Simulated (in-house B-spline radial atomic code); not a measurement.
Mt²⁺. Computed with a B-spline radial atomic code. Model: all-electron spherical atom, spin shells full or empty, radial basis limit, no spin-orbit coupling, Breit or QED, empty-state partial waves extrapolated as (l+1/2)^-4, RPA, G0W0 and static COHSEX of the highest shell as one setting changes (uncorrelated shells keep exact exchange).

Configuration taken from the isoelectronic series.

Empty levels are discrete states of a finite basis, so the steps are uneven.

Without the two-electron picture change, core correlation of heavy ions comes too large.

Given: element Mt; charge 2; filled core Rn; hamiltonian one-electron scalar X2C; mean-field start PBE; highest l of empty states 9; nuclear rms radius 6.0196 fm; lowest nl shells left uncorrelated 16; highest mean-field shell 7s down; box radius 17.55 bohr.

Shell: 5f 7 7, 6d 5 0, 7s 1 1 (electrons up and down).

| highest empty level kept (hartree) | RPA correlation energy (hartree) | G0W0 level (eV) | G0W0 minus most complete (meV) | COHSEX level (eV) | linearised minus solved G0W0 (meV) |
| --- | --- | --- | --- | --- | --- |
| 3 | -0.2457 | -27.642 | 209.6 | -30.949 | 1648.5 |
| 6 | -0.26814 | -27.764 | 87.5 | -31.316 | 1709.7 |
| 10.5 | -0.28001 | -27.817 | 34.8 | -31.458 | 1737 |
| 18 | ? | ? | ? | ? | ? |
| 30 | -0.28942 | -27.849 | 2.3 | -31.553 | 1754.1 |
| 54 | -0.28999 | -27.851 | 0.8 | -31.558 | 1754.9 |
| 90 | -0.29013 | -27.851 | 0.3 | -31.56 | 1755.2 |
| 180 | -0.29018 | -27.851 | 0.1 | -31.561 | 1755.3 |
| 360 | -0.2902 | -27.851 | 0 | -31.561 | 1755.3 |
| 750 | ? | ? | ? | ? | ? |
| 1800 | -0.2902 | -27.851 | 0 | -31.562 | 1755.3 |
| 6000 | -0.2902 | -27.851 | 0 | -31.562 | 1755.3 |

Task: What follows for highest empty level kept = 18?

Result: RPA correlation energy -0.28716 hartree; G0W0 level -27.844 eV; G0W0 minus most complete 7.4 meV; COHSEX level -31.535 eV; linearised minus solved G0W0 1751.4 meV.

Task: What follows for highest empty level kept = 750?

Result: RPA correlation energy -0.2902 hartree; G0W0 level -27.851 eV; G0W0 minus most complete 0 meV; COHSEX level -31.562 eV; linearised minus solved G0W0 1755.3 meV.

Timing: 12 timed runs behind this took 0.8 to 1.1 s of wall time each (median 0.9 s), on one thread of Intel Xeon 6975P-C (Granite Rapids). The hosts were shared, so the times are rough.
